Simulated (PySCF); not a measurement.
# Shifts of the heteroatoms

Structure with atom numbers: `[CH3:1][N:2]([CH3:3])[C:4](=[O:5])[CH2:6][O:7][SiH2:8][O:9][SiH3:10]`; H(Xn) means a hydrogen on atom n.

Theory: GIAO PBE0/pcSseg-1 shieldings, GFN2-xTB geometry, in PySCF 2.14 (no solvent model, equivalent nuclei averaged, a single conformation, non-relativistic).

Problem. What are the ²⁹Si shifts?

Solution. 
```tsv
atoms	environment	σ (ppm)	δ (ppm)
Si10	silicon bonded to O, 3 H	402.1	-50.6
Si8	silicon bonded to 2 O, 2 H	404.2	-52.3
```

Shieldings were converted by a linear fit to measured shifts: ²⁹Si (scatter 8.9 ppm rms, 25.8 ppm with the 6 outliers that the fit left out vs TMS, solution or neat liquid). A few per cent of atoms miss by over 2 rms, more outside the fitted compound classes.

On a 400 MHz spectrometer ²⁹Si resonates near 79.5 MHz, so 1 ppm is 79.5 Hz.

Problem. What are the ¹⁵N shifts?

Solution. 
```csv
atoms,environment,σ (ppm),δ (ppm)
N2,amide-type nitrogen,154.4,-290.3
```

Shieldings were converted by a linear fit to measured shifts: ¹⁵N: δ = -148.07 − 0.921σ (rms 6.3 ppm, 71 shifts vs CH3NO2, solution or neat liquid). A few per cent of atoms miss by over 2 rms, more outside the fitted compound classes.

On a 600 MHz spectrometer ¹⁵N resonates near 60.8 MHz, so 1 ppm is 60.8 Hz.

Problem. What are the ¹⁷O shifts?

Solution. 
```csv
atoms,environment,σ (ppm),δ (ppm)
O5,amide-type carbonyl oxygen,-44.7,307.5
O9,oxygen bonded to 2 Si,289.5,3.0
O7,"oxygen bonded to C, Si",314.8,-20.0
```

Shieldings were converted by a linear fit to measured shifts: ¹⁷O (scatter 10.7 ppm rms, 12.2 ppm with the 3 outliers that the fit left out vs liquid water, solution or neat liquid). Occasional misses reach two or three times the rms, and more in compound classes unlike the fitted ones.

On a 300 MHz spectrometer ¹⁷O resonates near 40.7 MHz, so 1 ppm is 40.7 Hz.

Run time: the PBE0/pcSseg-1 NMR shielding run behind this (23 atoms in its input) took 2.3 min (wall time) on one thread of Arm Neoverse N1, with a peak memory of 1.2 GiB. The host was shared with other jobs.
